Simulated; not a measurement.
Program: an electronic-structure code.

Input file:

```yaml
crystal:
  periodic: [false, false, false]
  atoms:
    - { symbol: C, position_ang: [0.4663, -0.565745, -2.247974] }
    - { symbol: C, position_ang: [1.044011, 0.277548, -1.068233] }
    - { symbol: "N", position_ang: [0.549457, -0.058119, 0.264323] }
    - { symbol: C, position_ang: [0.551114, -1.48703, 0.61481] }
    - { symbol: C, position_ang: [-0.798062, 0.632367, 0.489526] }
    - { symbol: Si, position_ang: [-1.225545, 1.357937, 2.159639] }
    - { symbol: H, position_ang: [0.191485, -1.563447, -1.87187] }
    - { symbol: H, position_ang: [1.206742, -0.736231, -3.058645] }
    - { symbol: H, position_ang: [-0.427403, -0.16125, -2.621555] }
    - { symbol: H, position_ang: [2.185459, 0.16172, -1.103804] }
    - { symbol: H, position_ang: [1.037145, 1.360305, -1.388271] }
    - { symbol: H, position_ang: [-0.357745, -1.957619, 0.111848] }
    - { symbol: H, position_ang: [0.436748, -1.661532, 1.661628] }
    - { symbol: H, position_ang: [1.508036, -1.965123, 0.235105] }
    - { symbol: H, position_ang: [-0.761968, 1.504708, -0.116812] }
    - { symbol: H, position_ang: [-1.596768, -0.018975, 0.108549] }
    - { symbol: H, position_ang: [0.009409, 1.42467, 2.990068] }
    - { symbol: H, position_ang: [-1.696837, 2.71121, 2.085028] }
    - { symbol: H, position_ang: [-2.274893, 0.593268, 2.72437] }
basis:
  gaussian: { orbitals: STO-3G }
hamiltonian:
  xc: cam_b3lyp
md:
  timestep: 50.0
  n_steps: 25
  ensemble: nve
  temperature: 200.0
  initial_velocities: maxwell_boltzmann
  seed: 182673
  masses: [{ species: H, mass: 3.016 }]
```

Command:

```bash
$ dft run input.yaml --threads 1 --pin off --max-ram 2048MiB --backend cpu --events-out ev --progress --plain --runs-dir out
```

Q: Is this a sound run?

A: The time step is many times too long. The program accepted the input, but its numbers aren't properties of this system. The calculation hadn't finished when its time ran out.

```
md step     0: t =     0.00 fs  T =   200.0 K  F+E_penalty+E_count = -13560.44707258 eV  E_kin = 0.439484 eV  conserved = -13560.00758858 eV  (21 SCF iters)
md step     1: t =    50.00 fs  T = 88107.5 K  F+E_penalty+E_count = -13457.51548673 eV  E_kin = 193.609110 eV  conserved = -13263.90637745 eV  (817 SCF iters)
Error: SIGTERM received: run cancelled behind 204 evaluations of the mean field
```

Cost: the CAM-B3LYP/STO-3G dynamics run behind this (19 atoms in its input) was stopped at its time limit after 90 s of wall time on one thread of Arm Neoverse V1, with a peak memory of 0.16 GiB. The host was shared, so the time is rough. The program was a development build.
